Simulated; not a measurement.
Reactions of `CC[Se]BF`.

Calculated with an electronic-structure code (gas phase, PBE0-D4/def2-TZVP geometries, no zero-point term in ΔE). CCSD(T)/CBS adds triple-zeta CCSD(T) − MP2 to the extrapolated MP2 energy (def2 sets, frozen cores). This one scheme is used for every species. DFT in def2-TZVPP. For Br, Se outer-core shells are correlated without core-valence functions, which leaves a few kJ/mol of doubt a bond. Scalar relativity is left out up to krypton. Each species was taken in one conformer, which may not be the lowest. Close contacts that the SMILES don't draw, and that count in the energies: F···Al 2.04 Å in `[OH][AlH][S]BF`.

| reaction | B2PLYP (kcal/mol) | PBE-D4 (kcal/mol) | CCSD(T)/CBS(def2) (kcal/mol) |
| --- | --- | --- | --- |
| `CC[Se]BF` → `CB[Se]CF` | 41.2 | 38.6 | 41.8 |
| `CC[Se]BF` + H₂Se → `FB[SeH]` + `CC[SeH]` | 1.2 | 1.7 | 1.7 |
| `CC[Se]BF` + `OB(O)Br` → `CC[Se]B(O)O` + `FBBr` | 3.1 | 3.4 | 2.8 |
| `CC[Se]BF` + H₂ → `FB[SeH]` + `CC` | -15.2 | -12.6 | -13.0 |
| `CC[Se]BF` + H₂ → `C[Se]BF` + CH₄ | -16.7 | -14.8 | -14.6 |
| `CC[Se]BF` + `C[SiH2]C=O` → `O=CBF` + `CC[Se][SiH2]C` | 3.4 | 5.0 | 2.4 |
| `CC[Se]BF` + SiH₄ → `CC[Se][SiH3]` + `BF` | 5.9 | 7.1 | 5.2 |
| `CC[Se]BF` + `[OH][AlH][SH]` → `[OH][AlH][S]BF` + `CC[SeH]` | -2.3 | -2.2 | -3.2 |
| `CC[Se]BF` + `CO[Si](F)(S)Cl` → `CO[Si](F)(Cl)SC` + `C[Se]BF` | 3.9 | 3.3 | 4.5 |
| `CC[Se]BF` + `CC` → `CBF` + `CC[Se]C` | 15.1 | 16.2 | 15.5 |

Largest T1 diagnostic: 0.015, for `O=CBF`.

Wall-clock times of runs on species here (2 to 15 atoms): PBE0-D4/def2-TZVPP single point (24 runs), 0.05 to 8.5 s each on 2 to 4 threads, plus one NVIDIA H100 GPU for 4 of the runs; PBE0-D4/def2-TZVP vibrational analysis (18 runs), 0.15 s to 3.2 min each on 2 to 4 threads. They ran on various AMD EPYC, Arm Neoverse and Intel Xeon processors (where recorded). Some hosts and some GPUs were shared, so the times are rough. The program was a development build.
